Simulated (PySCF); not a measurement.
Input for PySCF:
```python
from pyscf import gto, scf, dft

mol = gto.Mole()
mol.atom = '''
    C     1.521742    0.610080    0.154806
    Si    0.090752   -0.486665   -0.243658
    C    -1.511879    0.361273    0.314774
    H     2.538626    0.318024   -0.040219
    H     1.413876    1.586748    0.593200
    H     0.027452   -0.747493   -1.692721
    H     0.229928   -1.783053    0.441840
    H    -1.510541    0.547025    1.385012
    H    -2.379465   -0.252284    0.090844
    H    -1.649581    1.316233   -0.184230
'''
mol.basis = 'sto-3g'
mol.charge = 0
mol.spin = 1
mol.verbose = 4
mol.build()

mf = dft.UKS(mol)
mf.xc = 'pbe0'
mf.kernel()
```

### Question
Estimate the dipole moment that PBE0/STO-3G (PySCF) returns for this input.

### Answer
0.07 D

### Question
Predict the Mulliken (on the basis functions themselves) charges in atom order from PBE0/STO-3G.

### Answer
C1 -0.32, Si2 0.62, C3 -0.41, H4 0.06, H5 0.07, H6 -0.12, H7 -0.12, H8 0.07, H9 0.07, H10 0.07

### Question
What is the computed nuclear repulsion energy (PBE0/STO-3G)?

### Answer
106.0458 Eh

These values belong to the state on which the SCF converged, which isn't shown to be the lowest.
